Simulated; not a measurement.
## Nudged elastic band run: Cl2GeH2O

The input (input.yaml):

```yaml
crystal:
  periodic: [false, false, false]
  atoms:
    - { symbol: Ge, position_ang: [0.087272, 0.020044, 0.472408] }
    - { symbol: H, position_ang: [-0.060805, 0.403949, 1.924375] }
    - { symbol: Cl, position_ang: [2.150101, -0.287028, -0.036611] }
    - { symbol: Cl, position_ang: [-0.655905, 1.571624, -0.811252] }
    - { symbol: O, position_ang: [-0.799825, -1.442116, 0.181903] }
    - { symbol: H, position_ang: [-0.797439, -1.809273, -0.690124] }
basis:
  gaussian: { orbitals: def2-SVP }
hamiltonian:
  xc: hf
neb:
  order_check: false
  images: 9
  f_tol: 0.05
  max_iterations: 60
  final_atoms:
    - { symbol: Ge, position_ang: [-1.29079327, -0.41328279, 0.72443996] }
    - { symbol: H, position_ang: [1.82301099, 0.95656516, 0.5360452] }
    - { symbol: Cl, position_ang: [2.18778692, 0.01297124, 1.31247409] }
    - { symbol: Cl, position_ang: [-0.87859201, 1.56792937, -0.19260145] }
    - { symbol: O, position_ang: [-0.92406525, -1.36280232, -0.70837928] }
    - { symbol: H, position_ang: [-0.99394839, -2.30418065, -0.63127952] }
  initial_path:
    images:
      - { positions_ang: [[0.087272, 0.020044, 0.472408], [-0.060805, 0.403949, 1.924375], [2.150101, -0.287028, -0.036611], [-0.655905, 1.571624, -0.811252], [-0.799825, -1.442116, 0.181903], [-0.797439, -1.809273, -0.690124]] }
      - { positions_ang: [[0.07324643, 0.01481642, 0.37658862], [0.07464269, 0.33245967, 1.86681696], [2.17912169, -0.22759643, 0.13268408], [-0.71415391, 1.61351478, -0.82894853], [-0.79309677, -1.44731306, 0.02132174], [-0.89636112, -1.82868138, -0.52776387]] }
      - { positions_ang: [[0.05922086, 0.00958884, 0.28076923], [0.21009038, 0.26097033, 1.80925893], [2.20814237, -0.16816486, 0.30197916], [-0.77240283, 1.65540556, -0.84664506], [-0.78636854, -1.45251012, -0.13925951], [-0.99528324, -1.84808976, -0.36540374]] }
      - { positions_ang: [[0.04519529, 0.00436127, 0.18494985], [0.34553806, 0.189481, 1.75170089], [2.23716306, -0.1087333, 0.47127424], [-0.83065174, 1.69729635, -0.8643416], [-0.77964031, -1.45770718, -0.29984077], [-1.09420536, -1.86749814, -0.20304362]] }
      - { positions_ang: [[0.03116972, -0.00086631, 0.08913046], [0.48098575, 0.11799167, 1.69414285], [2.26618375, -0.04930173, 0.64056932], [-0.88890065, 1.73918713, -0.88203813], [-0.77291209, -1.46290423, -0.46042202], [-1.19312748, -1.88690652, -0.04068349]] }
      - { positions_ang: [[0.01714415, -0.00609389, -0.00668892], [0.61643344, 0.04650233, 1.63658482], [2.29520443, 0.01012984, 0.80986441], [-0.94714957, 1.78107791, -0.89973466], [-0.76618386, -1.46810129, -0.62100328], [-1.2920496, -1.9063149, 0.12167664]] }
      - { positions_ang: [[-0.24444333, -0.08753167, 0.13953685], [0.85774895, 0.2285149, 1.41647689], [2.27372093, 0.01069812, 0.91038634], [-0.93343806, 1.7384482, -0.75830802], [-0.79776014, -1.4470415, -0.63847848], [-1.23242936, -1.98588805, -0.02891459]] }
      - { positions_ang: [[-0.50603082, -0.16896945, 0.28576263], [1.09906446, 0.41052747, 1.19636897], [2.25223743, 0.0112664, 1.01090828], [-0.91972654, 1.69581849, -0.61688138], [-0.82933641, -1.4259817, -0.65595368], [-1.17280911, -2.0654612, -0.17950582]] }
      - { positions_ang: [[-0.7676183, -0.25040723, 0.43198841], [1.34037997, 0.59254003, 0.97626105], [2.23075392, 0.01183468, 1.11143022], [-0.90601503, 1.65318879, -0.47545473], [-0.86091269, -1.40492191, -0.67342888], [-1.11318887, -2.14503435, -0.33009705]] }
      - { positions_ang: [[-1.02920578, -0.33184501, 0.57821418], [1.58169548, 0.7745526, 0.75615312], [2.20927042, 0.01240296, 1.21195215], [-0.89230352, 1.61055908, -0.33402809], [-0.89248897, -1.38386212, -0.69090408], [-1.05356863, -2.2246075, -0.48068829]] }
      - { positions_ang: [[-1.29079327, -0.41328279, 0.72443996], [1.82301099, 0.95656516, 0.5360452], [2.18778692, 0.01297124, 1.31247409], [-0.87859201, 1.56792937, -0.19260145], [-0.92406525, -1.36280232, -0.70837928], [-0.99394839, -2.30418065, -0.63127952]] }
```

Run as:

```bash
$ dft run input.yaml --threads 1 --pin off --max-ram 2048MiB --backend cpu --events-out ev --progress --plain --runs-dir out
```

Output, in part (warnings, iteration lines, the closing report on the highest movable image, with atoms numbered from 0):

```
NEB end point (image 0): max|allowed force component| = 5.134e-3 eV/Å (the criterion of neb.relax_end_points is 1.000e-2)
NEB end point (image 10): max|allowed force component| = 2.951e-2 eV/Å (the criterion of neb.relax_end_points is 1.000e-2)
NEB iter   1: max|band force component| = 1.376e2 eV/Å  barrier→ = 22.0600 eV  barrier← = 20.7907 eV  Δτ_max = 0.2000 Å  (409 SCF iters)
NEB iter   2: max|band force component| = 9.202e1 eV/Å  barrier→ = 15.3559 eV  barrier← = 14.0867 eV  Δτ_max = 0.2000 Å  (319 SCF iters)
NEB iter   3: max|band force component| = 4.050e1 eV/Å  barrier→ = 5.8625 eV  barrier← = 4.5933 eV  Δτ_max = 0.2000 Å  (305 SCF iters)
NEB iter   4: max|band force component| = 2.151e1 eV/Å  barrier→ = 2.7945 eV  barrier← = 1.5253 eV  Δτ_max = 0.2000 Å  (309 SCF iters)
NEB iter   5: max|band force component| = 1.069e1 eV/Å  barrier→ = 3.1285 eV  barrier← = 1.8593 eV  Δτ_max = 0.2000 Å  (322 SCF iters)
NEB iter   6: max|band force component| = 6.801e0 eV/Å  barrier→ = 3.1292 eV  barrier← = 1.8599 eV  Δτ_max = 0.2000 Å  (333 SCF iters)
NEB iter   7: max|band force component| = 3.034e0 eV/Å  barrier→ = 2.9269 eV  barrier← = 1.6577 eV  Δτ_max = 0.1015 Å  (314 SCF iters)
NEB iter   8: max|band force component| = 1.873e0 eV/Å  barrier→ = 2.6251 eV  barrier← = 1.3559 eV  Δτ_max = 0.0999 Å  (304 SCF iters)
NEB iter   9: max|band force component| = 1.078e0 eV/Å  barrier→ = 2.7387 eV  barrier← = 1.4695 eV  Δτ_max = 0.1000 Å  (301 SCF iters)
NEB iter  10: max|band force component| = 9.115e-1 eV/Å  barrier→ = 2.9953 eV  barrier← = 1.7261 eV  Δτ_max = 0.1000 Å  (303 SCF iters)
NEB iter  11: max|band force component| = 1.156e0 eV/Å  barrier→ = 3.1400 eV  barrier← = 1.8707 eV  Δτ_max = 0.0504 Å  (304 SCF iters)
NEB iter  12: max|band force component| = 4.673e-1 eV/Å  barrier→ = 3.1713 eV  barrier← = 1.9020 eV  CI = image 4  Δτ_max = 0.0996 Å  (316 SCF iters)
NEB iter  13: max|band force component| = 2.526e0 eV/Å  barrier→ = 3.1705 eV  barrier← = 1.9013 eV  CI = image 4  Δτ_max = 0.0500 Å  (315 SCF iters)
NEB iter  14: max|band force component| = 1.060e0 eV/Å  barrier→ = 3.1683 eV  barrier← = 1.8990 eV  CI = image 4  Δτ_max = 0.1004 Å  (315 SCF iters)
NEB iter  15: max|band force component| = 6.261e-1 eV/Å  barrier→ = 3.1673 eV  barrier← = 1.8981 eV  CI = image 4  Δτ_max = 0.0520 Å  (306 SCF iters)
NEB iter  16: max|band force component| = 1.528e-1 eV/Å  barrier→ = 3.1672 eV  barrier← = 1.8980 eV  CI = image 4  Δτ_max = 0.0554 Å  (304 SCF iters)
NEB iter  17: max|band force component| = 3.718e-1 eV/Å  barrier→ = 3.1672 eV  barrier← = 1.8979 eV  CI = image 4  Δτ_max = 0.0279 Å  (272 SCF iters)
NEB iter  18: max|band force component| = 4.397e-1 eV/Å  barrier→ = 3.1671 eV  barrier← = 1.8979 eV  CI = image 4  Δτ_max = 0.0139 Å  (262 SCF iters)
NEB iter  19: max|band force component| = 1.711e-1 eV/Å  barrier→ = 3.1671 eV  barrier← = 1.8979 eV  CI = image 4  Δτ_max = 0.0278 Å  (251 SCF iters)
NEB iter  20: max|band force component| = 9.717e-2 eV/Å  barrier→ = 3.1671 eV  barrier← = 1.8979 eV  CI = image 4  Δτ_max = 0.0129 Å  (243 SCF iters)
NEB iter  21: max|band force component| = 4.375e-2 eV/Å  barrier→ = 3.1671 eV  barrier← = 1.8979 eV  CI = image 4  Δτ_max = 0.0000 Å  (547 SCF iters)
Total energy: -83532.97780326 eV, -3069.7803135838 hartree
Atom 0 at    -0.429326     0.148702     0.381190 Å, force     0.000412     0.000111     0.000627 eV/Å
Atom 1 at     0.697736     0.149291     1.545968 Å, force    -0.000004    -0.000046    -0.000079 eV/Å
Atom 2 at     2.152494    -0.231695     0.728075 Å, force    -0.000170     0.000088    -0.000014 eV/Å
Atom 3 at    -0.730369     1.736132    -1.012357 Å, force     0.000028     0.000138    -0.000131 eV/Å
Atom 4 at    -0.979132    -1.246456    -0.484378 Å, force    -0.000421    -0.000576    -0.000666 eV/Å
Atom 5 at    -0.788004    -2.098775    -0.117800 Å, force     0.000154     0.000286     0.000264 eV/Å
Dipole moment:    -0.581881    -0.238811     0.416193 e Å
```

The run converged. Neighbouring images differ by up to 1.7 eV, so the band resolves the path poorly. A vibrational analysis at the climbing image gives one clearly imaginary mode, 1495i cm⁻¹: a first-order saddle point. The orbitals stay closed-shell, which can raise the energy where a bond breaks towards radicals; this wasn't checked here.

Final band (atoms are numbered from 1 in the order of the input):

| image | path coordinate (Å) | energy (eV) | Ge1–H2 (Å) | Ge1–Cl3 (Å) | H2–Cl3 (Å) |
| --- | --- | --- | --- | --- | --- |
| 0 | 0.00 | 0.00 | 1.51 | 2.15 | 3.03 |
| 1 | 0.57 | 0.04 | 1.51 | 2.15 | 3.01 |
| 2 | 1.13 | 0.18 | 1.51 | 2.16 | 2.80 |
| 3 | 1.70 | 1.46 | 1.49 | 2.30 | 2.23 |
| 4 | 2.27 | 3.17 | 1.62 | 2.63 | 1.71 |
| 5 | 2.96 | 1.70 | 2.36 | 3.10 | 1.29 |
| 6 | 3.64 | 1.42 | 3.16 | 3.37 | 1.27 |
| 7 | 4.33 | 1.36 | 3.86 | 3.55 | 1.27 |
| 8 | 5.02 | 1.34 | 3.90 | 3.59 | 1.27 |
| 9 | 5.70 | 1.30 | 3.72 | 3.59 | 1.27 |
| 10 | 6.39 | 1.27 | 3.41 | 3.55 | 1.28 |

Time of the run: 6.9 min on 1 thread of Arm Neoverse V1, with other jobs on the host, peak memory 0.2 GiB.
